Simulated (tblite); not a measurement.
C₈H₉ (doublet state).
SMILES with atom numbers: `[CH2:1]=[C:2]1[C:3]=[CH:4][CH2:5][C:6](=[CH2:7])[CH2:8]1` (hydrogens: H9, H10 on C1; H11 on C4; H12, H13 on C5; H14, H15 on C7; H16, H17 on C8)

Cartesian coordinates in Å at the GFN2-xTB level; atoms count from 1:
```
atom  x, y, z in Å
C1     2.5447   -0.0053    0.6630
C2     1.3296   -0.4318    0.3174
C3     0.5314   -1.3589    1.0283
C4    -0.7637   -1.5101    0.9792
C5    -1.6109   -0.5442    0.1514
C6    -0.7648    0.5156   -0.4905
C7    -1.1648    1.7724   -0.6135
C8     0.5965    0.0563   -0.9289
H9     3.0749    0.7278    0.0796
H10    3.0432   -0.3847    1.5379
H11   -1.3046   -2.2870    1.4968
H12   -2.1049   -1.1448   -0.6214
H13   -2.3878   -0.0957    0.7744
H14   -2.1336    2.0981   -0.2736
H15   -0.5469    2.5236   -1.0754
H16    0.5005   -0.7804   -1.6269
H17    1.1542    0.8611   -1.4078
```

Computed values, GFN2-xTB/tblite, gas phase, harmonic and unscaled. Errors from tens to a few hundred cm⁻¹ against measured bands are possible. One conformer, not necessarily the lowest. Open shells enter through the occupations alone, without spin polarisation, and single modes of such species can be off by tens of per cent.

Harmonic wavenumbers (cm⁻¹): 81.6, 99.0, 252.4, 332.8, 392.3, 401.5, 427.7, 507.5, 542.3, 669.8, 690.6, 709.6, 759.3, 856.2, 871.6, 878.8, 896.6, 908.0, 921.4, 956.7, 962.2, 1000.0, 1094.4, 1130.3, 1148.3, 1215.9, 1240.8, 1270.2, 1280.6, 1404.1, 1418.9, 1438.8, 1452.8, 1651.1, 1712.7, 1720.8, 2910.2, 2945.7, 2967.6, 2995.8, 3072.2, 3102.6, 3107.1, 3125.5, 3135.6.

A = 3190, B = 2116, C = 1419 MHz; mass 105.070 u (most abundant isotopes); point group C1, symmetry number 1; spin multiplicity 2.

Task: Zero-point energy?

Result: Half the sum of the wavenumbers: 30330 cm⁻¹ = 86.72 kcal/mol.

Task: Give the ideal-gas entropy at 200 K and 1 bar in the rigid-rotor, harmonic-oscillator model (classical rotation).

Result: Translation 37.91, rotation 26.72, vibration 9.79, spin (R ln 2) 1.38: S = 75.8 cal/(mol K).

Task: And Cp and H(200 K) − H(0)?

Result: Cp = 21.60 cal/(mol K), of which vibrations give 13.65 (their classical limit is 45 R = 89.4); H(200 K) − H(0) = 2.75 kcal/mol without the zero-point energy, 1.16 from vibrations.

Task: Which modes carry the vibrational entropy at 200 K?

Result: 81.6 cm⁻¹: 3.07; 99.0 cm⁻¹: 2.70; 252.4 cm⁻¹: 1.05; 332.8 cm⁻¹: 0.67; 392.3 cm⁻¹: 0.48; 401.5 cm⁻¹: 0.45 cal/(mol K); the other 39 give 1.36 together.

Task: What must be added to the electronic energy to get the Gibbs energy at 200 K and 1 bar?

Result: ZPE + [H(200 K) − H(0)] − T·S = 86.72 + 2.75 − 15.16 = 74.31 kcal/mol.

Hindered rotation and anharmonicity are outside this model. Other conformers, if any are populated, would add a mixing term that is left out. The structure is chiral; the term R ln 2 for an equal mix with its mirror image is left out.

Time and hardware: the GFN2-xTB harmonic vibrations run behind this (17 atoms in its input) took 0.46 s on one thread of Arm Neoverse V2. The host was shared with other jobs.
